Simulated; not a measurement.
Reactions of `C[CH2][Ge][Cl]`.

Program: an electronic-structure code. Geometries: PBE0-D4/def2-TZVP. ΔE: electronic, gas phase. CBS: MP2 limit from def2 TZ/QZ plus the TZ coupled-cluster correction, frozen cores. This one scheme is used for every species, atoms too. DFT in def2-TZVPP. No spin–orbit coupling; open shells (•) take unrestricted orbitals. Spin–orbit coupling would lower the free atoms: a little for C, Cl; clearly for Ge. Bonds to Ge are less sure, by a few kJ/mol each and by 10 to 20 or more in all where they break to atoms, as the def2 sets lack core-valence functions. Scalar relativity is left out up to krypton. Each species was taken in one conformer, which may not be the lowest.

```csv
reaction,CCSD/CBS(def2) (kJ/mol),PBE-D4 (kJ/mol),PBE0-D4 (kJ/mol),CCSD(T)/CBS(def2) (kJ/mol)
`C[CH2][Ge][Cl]` + `[OH][GeH3]` → `C[O][GeH3]` + `[CH3][Ge][Cl]`,45,42,43,46
`C[CH2][Ge][Cl]` + H–F → `C[CH2][Ge][F]` + HCl,18,18,22,20
`C[CH2][Ge][Cl]` + CH₃OH → `C[O][Ge][Cl]` + `CC`,-119,-126,-121,-121
`C[CH2][Ge][Cl]` → 2 C• + Cl• + Ge• + 5 H•,3154,3255,3209,3201
`C[CH2][Ge][Cl]` + `O[SiH2][SiH3]` → `CO[SiH2][SiH3]` + `[CH3][Ge][Cl]`,42,41,41,43
`C[CH2][Ge][Cl]` + `CC` → `C[CH2][Ge][CH2]C` + HCl,154,162,161,152
`C[CH2][Ge][Cl]` + `OB(O)O` → `CCOB(O)O` + `[Cl][GeH]`,79,78,77,82
`C[CH2][Ge][Cl]` + H₂O → `C[CH2][Ge][OH]` + HCl,45,43,48,44
`C[CH2][Ge][Cl]` + `CNC` → `C[N](C)[Ge][Cl]` + `CC`,-108,-115,-110,-113
`C[CH2][Ge][Cl]` + NH₃ → `C[CH2][Ge][NH2]` + HCl,55,59,60,54
```

Largest T1 diagnostic: 0.015, for `C[O][Ge][Cl]`.

Wall-clock times of runs on species here (2 to 15 atoms): PBE-D4/def2-TZVPP single point (22 runs), 0.2 to 11 s each on 2 to 4 threads, plus one NVIDIA H100 GPU for 2 of the runs; PBE0-D4/def2-TZVP vibrational analysis (20 runs), 0.8 s to 8.3 min each on 2 to 4 threads, plus one NVIDIA H100 GPU for one of the runs. They ran on various AMD EPYC, Arm Neoverse and Intel Xeon processors (where recorded). Some hosts and some GPUs were shared, and the program was a development build.
